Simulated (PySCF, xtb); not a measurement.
B(H)(F)2(HOMe) (CH₅BF₂O), SMILES OC.B(F)F (of its parts, which are bonded in the computed structure), neutral, multiplicity 1.

Harmonic wavenumbers (cm⁻¹) from GFN2-xTB (xtb) at its own minimum, in rising order: 37, 157, 205, 305, 335, 425, 522, 715, 911, 987, 1008, 1041, 1045, 1133, 1158, 1265, 1398, 1448, 1466, 2587, 3004, 3007, 3059, 3451.

### Question
What does PBE-D3(BJ)/def2-SVP (PySCF) give at its own minimum? (Estimate from the structure and the level; the computed values follow.)

### Answer
63, 148, 181, 299, 333, 461, 573, 631, 955, 1027, 1034, 1041, 1107, 1132, 1280, 1313, 1396, 1413, 1434, 2500, 2988, 3091, 3126, 3680. Paired by order, the mean absolute difference is 47 cm⁻¹ and the zero-point energies are 43.8 and 44.6 kcal/mol.
